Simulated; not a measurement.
Isolated molecules relaxed with PBE0-D4/def2-TZVP; ΔE leaves out vibrations. CBS: MP2 limit from def2 TZ/QZ plus the TZ coupled-cluster correction, frozen cores. This one scheme is used for every species. Functionals use def2-TZVPP. B3LYP here is the variant with VWN-RPA as its local correlation; programs differ in this. Scalar relativity is left out up to krypton. Each species was taken in one conformer, which may not be the lowest.

Consider the redistribution: `O[SiH2][SiH2]F` + `O[CH2][ZnH]` → `OC[SiH2][SiH2]O` + `[F][ZnH]`.

`O[SiH2][SiH2]F`:

```xyz
9

O     0.242   -1.905    0.204
Si   -0.587   -0.507    0.511
Si    0.596    1.159   -0.646
F    -0.154    2.563   -0.411
H    -0.080   -2.718    0.595
H    -0.638   -0.207    1.971
H    -1.997   -0.588    0.033
H     0.629    0.902   -2.109
H     1.989    1.300   -0.148
```

`O[CH2][ZnH]`:

Cartesian coordinates in Å:
```
O -1.309 -0.384 0.641
C -0.226 -0.501 -0.291
Zn 1.284 0.698 0.136
H -1.726 0.470 0.513
H -0.584 -0.399 -1.324
H 0.122 -1.535 -0.203
H 2.438 1.651 0.528
```

`OC[SiH2][SiH2]O`:

Cartesian coordinates in Å:
```
O 2.529 0.736 0.961
C 1.120 0.778 0.809
Si 0.546 -0.780 -0.099
Si -1.774 -0.679 -0.455
O -2.193 0.601 -1.421
H 2.812 1.527 1.428
H 0.605 0.825 1.780
H 0.796 1.658 0.235
H 0.884 -1.993 0.696
H 1.240 -0.872 -1.415
H -2.502 -0.452 0.820
H -2.244 -1.971 -1.036
H -1.819 0.622 -2.303
```

`[F][ZnH]`:

Z-matrix (Å, degrees):
```
Zn
F 1 1.750
H 1 1.507 2 180.0
```

```
          level  ΔE (kJ/mol)
          B3LYP         13.6
CCSD/def2-TZVPP          8.4
```

(1) What does CCSD(T)/CBS give? (Best estimate.)

Largest T1 diagnostic among the species: 0.018.

Answers

(1) The program gave: +5.3 kJ/mol. The listed levels differ from it by 8.3, 3.1 kJ/mol.

The D4 term adds −4.4 kJ/mol with B3LYP and −2.8 kJ/mol with PBE0; it sums over pairs of atoms, weighted by their polarisabilities, and B3LYP, whose exchange is more repulsive, gets the larger term.

Wall times of runs on species here (3 to 13 atoms): PBE0-D4/def2-TZVPP single point (4 runs), 0.81 to 3.4 s each on 2 to 4 threads; PBE0-D4/def2-TZVP relaxation (4 runs), 4.9 to 41 s each on 2 to 4 threads; PBE0-D4/def2-TZVP vibrational analysis (3 runs), 9.5 s to 3.7 min each on 2 to 4 threads; CCSD(T)/def2-TZVPP single point (2 runs), 9 s to 4.3 min each on 2 to 4 threads, plus one NVIDIA H100 GPU for one of the runs. They ran on various AMD EPYC and Arm Neoverse processors (where recorded). Some hosts and some GPUs were shared, so the times are rough. The program was a development build.
